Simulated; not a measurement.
Species: Db. Configuration: [Rn] 5f14 6d3 7s2. All-electron calculation, scalar-relativistic Kohn-Sham, XLYP, spin-polarised, spherical densities, finite nucleus; open shells are filled with parallel spins first (spin-orbit coupling, left out, can overturn this in heavy ions); Fermi nuclear charge, rms radius 5.96 fm (estimated from 0.836 A^(1/3) + 0.57 fm). Program: a radial shooting solver on a logarithmic mesh with Libxc functionals.

Unscreened Slater integrals over Kohn-Sham orbitals (eV). They are taken over the spin-up orbitals. Empty in this configuration: 7p.

integral     value
F0(6d,6d)   9.8510
F2(6d,6d)   4.9665
F4(6d,6d)   3.2203
F0(6d,7s)   8.6302
G2(6d,7s)   3.5098
F0(6d,5f)   12.841
F2(6d,5f)   3.3772
F4(6d,5f)   1.6293
G1(6d,5f)   1.4250
G3(6d,5f)   1.1346
G5(6d,5f)  0.87329
F0(6d,6p)   12.100
F2(6d,6p)   5.2940
G1(6d,6p)   5.5673
G3(6d,6p)   3.4523
F0(6d,7p)   5.8185
F2(6d,7p)   1.9954
G1(6d,7p)   1.4554
G3(6d,7p)  0.98564
F0(7s,7s)   7.9454
F0(7s,5f)   10.202
G3(7s,5f)  0.43701
F0(7s,6p)   9.8029
G1(7s,6p)   1.0443
F0(7s,7p)   5.6511
G1(7s,7p)   2.5443
F0(5f,5f)   27.402
F2(5f,5f)   13.702
F4(5f,5f)   9.0121
F6(5f,5f)   6.6462
F0(5f,6p)   20.086
F2(5f,6p)   8.3141
G2(5f,6p)   4.7396
G4(5f,6p)   3.5959
F0(5f,7p)   6.2505
F2(5f,7p)  0.63466
G2(5f,7p)  0.14277
G4(5f,7p)  0.12596
F0(6p,6p)   17.268
F2(6p,6p)   9.4243
F0(6p,7p)   6.1315
F2(6p,7p)   1.0735
G0(6p,7p)  0.16164
G2(6p,7p)  0.21936
F0(7p,7p)   4.6825
F2(7p,7p)   2.4283

Derived for the open shells (J is the average intra-shell exchange parameter used in DFT+U). 6d: Racah B = F2/49 - 5 F4/441 = 0.06485 eV, C = 35 F4/441 = 0.2556 eV, C/B = 3.94, F4/F2 = 0.648, J = (F2 + F4)/14 = 0.5848 eV.

Run time: the calculation behind this took 0.44 s (wall time) on one thread (processor not recorded).
